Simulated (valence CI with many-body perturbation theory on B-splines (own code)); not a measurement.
**Which ion has this spectrum?**

A relativistic CI+MBPT calculation for an atom or ion with 5 electrons gives these levels (× 10³ cm⁻¹):

```
  J  Parity       E     g
1/2     odd    0.00  0.51
1/2    even  3793.8  1.87
3/2     odd  107529  1.24
3/2    even  109651  1.56
5/2    even  109897  1.22
3/2    even  111211  0.91
1/2    even  111272  1.27
3/2     odd  115011  1.24
5/2    even  217544  1.36
1/2    even  219291  1.85
3/2    even  219322  1.12
3/2     odd  221630  1.39
5/2     odd  221693  1.10
1/2     odd  222707  0.51
```

The energies are calculated, and their last digits are not significant.

(1) Which is it?
A. Nh108+
B. Og113+
C. Fl109+
D. Mc110+

Answers

(1) D. Mc110+, ground level (2s^2 2p1/2) J=1/2.

Run time: the run behind this took 1.9 min of wall time on one thread of Arm Neoverse V1. The host was shared, so the time is rough.
